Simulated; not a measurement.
**Energy profile**

The step: SiH₂Cl₂ ([Cl][SiH2][Cl]) + CH₄O ([CH3][OH]) → CH₅ClOSi ([CH3][O][SiH2][Cl]) + HCl; bonds formed: Si1–O7, Cl2–H6; bonds broken: Si1–Cl2, H6–O7 (atoms numbered as in the saddle structure below).

| atom | x (Å) | y (Å) | z (Å) |
| --- | --- | --- | --- |
| Si1 | -0.6444 | -0.2602 | -1.1332 |
| Cl2 | 1.6684 | 0.3919 | -1.9693 |
| H3 | -0.5505 | -1.2356 | -2.2277 |
| H4 | -1.7578 | -0.7460 | -0.2653 |
| Cl5 | -1.3173 | 1.6320 | -1.5234 |
| H6 | 1.3592 | -0.0387 | -0.2728 |
| O7 | 0.5155 | -0.4007 | 0.2286 |
| C8 | 0.2356 | 0.0842 | 1.5525 |
| H9 | -0.7722 | -0.2346 | 1.8098 |
| H10 | 0.3048 | 1.1718 | 1.5706 |
| H11 | 0.9588 | -0.3642 | 2.2303 |

Electronic energies by CCSD(T) at an estimated basis limit (MP2 extrapolated from triple and quadruple zeta, plus CCSD(T) − MP2 in triple zeta), on PBE0-D4/def2-TZVP structures; CH₆Cl₂OSi, singlet; no counterpoise correction. Program: an electronic-structure code. Basis: def2-TZVPP and def2-QZVPP. Cores are frozen in the correlated methods. Extrapolation: Hartree–Fock as exp(−7.88 √X), correlation as X^−2.97.

Problem. Give the profile in kcal/mol, counted from the separated reactants. (To be estimated.)

Solution. The calculation gives:
```csv
point,kcal/mol
"separated: SiH₂Cl₂ (linked as [Cl][SiH2][Cl]; Si1, Cl2, H3, H4, Cl5; singlet) + CH₄O (linked as [CH3][OH]; H6, O7, C8, H9, H10, H11; singlet)",0.00
start structure,-3.70
saddle,15.40
end structure,-7.47
"separated: CH₅ClOSi (linked as [CH3][O][SiH2][Cl]; Si1, H3, H4, Cl5, O7, C8, H9, H10, H11; singlet) + HCl (Cl2, H6; singlet)",-2.36
```

T1 diagnostic: at most 0.011.

The step is the kind of ligand exchange by which a precursor binds to a hydroxyl group, or is hydrolysed, in atomic layer deposition of oxides.

For scale, one of the runs: CCSD(T)/def2-TZVPP, 272 basis functions, launched by `dft run in.yaml --threads 8 --pin off --events-out ev --progress --plain --max-ram 19148MiB`. Hardware: 8 CPU threads of an Arm Neoverse V2, shared host. Wall time 2.1 min; peak host memory 6.9 GiB.
